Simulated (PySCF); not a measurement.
The PySCF input:
```python
from pyscf import gto, scf, dft, solvent

mol = gto.M(
    atom='''
C    -2.028775   -1.156315   -0.590453
N    -1.122693   -0.043897   -0.775454
Si    0.327034    0.205408    0.084858
C     1.727993   -1.055971   -0.007594
F     0.837398    1.650307   -0.386615
F    -0.055099    0.417693    1.629119
H    -1.787955   -2.002365   -1.242783
H    -1.971642   -1.488369    0.443107
H    -3.051516   -0.838389   -0.796761
H    -1.214203    0.380292   -1.685330
H     1.390836   -2.047639    0.281192
H     2.136683   -1.128328   -1.011525
H     2.542177   -0.781916    0.658010
''',
    basis='6-31g',
    charge=0,
    spin=0,
    verbose=4,
)

mf = dft.RKS(mol)
mf.xc = 'pbe'
mf = mf.PCM()
mf.with_solvent.method = 'IEF-PCM'
mf.with_solvent.eps = 35.688
mf.with_solvent.vdw_scale = 1.4
mf.kernel()
```

Q: What does this run give for the number of basis functions, dipole moment, Mulliken (on the basis functions themselves) charges in atom order, total energy?

A: 
The number of basis functions comes out as 72 and the dipole moment is 4.51 D. The Mulliken (on the basis functions themselves) charges in atom order comes out as C1 -0.30, N2 -0.83, Si3 1.25, C4 -0.82, F5 -0.42, F6 -0.41, H7 0.17, H8 0.18, H9 0.18, H10 0.35, H11 0.22, H12 0.22, H13 0.22 and the total energy comes out as -623.8396 Eh.
